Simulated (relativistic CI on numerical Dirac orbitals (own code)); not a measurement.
Sensitivity of the levels of Rf⁸⁰⁺ to α and to the nuclear radius

Method of calculation: Dirac-Coulomb-Breit CI, orbitals from a KLI potential per configuration, derivatives by finite differences, unscaled Slater integrals, QED left out (own radial code, finite nucleus).

Configurations in the expansion (outside the closed core [Ne]): 3s²3p⁶3d⁶, 3s²3p⁵3d⁷, 3s²3p⁴3d⁸, 3s3p⁶3d⁷, 3p⁶3d⁸, 3s3p⁵3d⁸, 3s²3p⁶3d⁵4s, 3s²3p⁶3d⁵4p. Levels of other configurations are missing.

With x = (α/α₀)² − 1 an excitation energy changes as ω = ω₀ + qx; K = 2q/ω₀ is the relative enhancement. Terms are leading LS components, so labels can repeat. The field-shift factor is F = δν/δ⟨r²⟩ for the transition from the lowest level.

Lowest level 3s²3p⁶3d⁶ ³F4.

| Level | ω₀ (cm⁻¹) | q (cm⁻¹) | K | F (GHz/fm²) |
| --- | --- | --- | --- | --- |
| 3s²3p⁶3d⁶ ³P2 | 114111 | 25230 | 0.442 | -0.159 |
| 3s²3p⁶3d⁶ ³P0 | 383542 | 68610 | 0.358 | 17 |
| 3s²3p⁶3d⁶ ⁵D4 | 2726461 | 2.924e+06 | 2.14 | 447 |
| 3s²3p⁶3d⁶ ⁵D3 | 2733643 | 2.946e+06 | 2.16 | 447 |
| 3s²3p⁶3d⁶ ³H6 | 2800200 | 2.871e+06 | 2.05 | 448 |
| 3s²3p⁶3d⁶ ⁵D1 | 2803135 | 2.962e+06 | 2.11 | 450 |
| 3s²3p⁶3d⁶ ³G5 | 2812082 | 2.895e+06 | 2.06 | 447 |
| 3s²3p⁶3d⁶ ³F2 | 2922747 | 2.936e+06 | 2.01 | 446 |
| 3s²3p⁶3d⁶ ³D3 | 2939074 | 2.926e+06 | 1.99 | 450 |
| 3s²3p⁶3d⁶ ³P0 | 3045125 | 2.933e+06 | 1.93 | 451 |
| 3s²3p⁶3d⁶ ¹G4 | 3121030 | 2.932e+06 | 1.88 | 459 |
| 3s²3p⁶3d⁶ ³F3 | 3148654 | 2.945e+06 | 1.87 | 458 |
| 3s²3p⁶3d⁶ ³P1 | 3153455 | 2.977e+06 | 1.89 | 458 |

At this charge energies of transitions that change n are usually good to better than 1 %, and those within a shell (Δn = 0) to a few per cent.
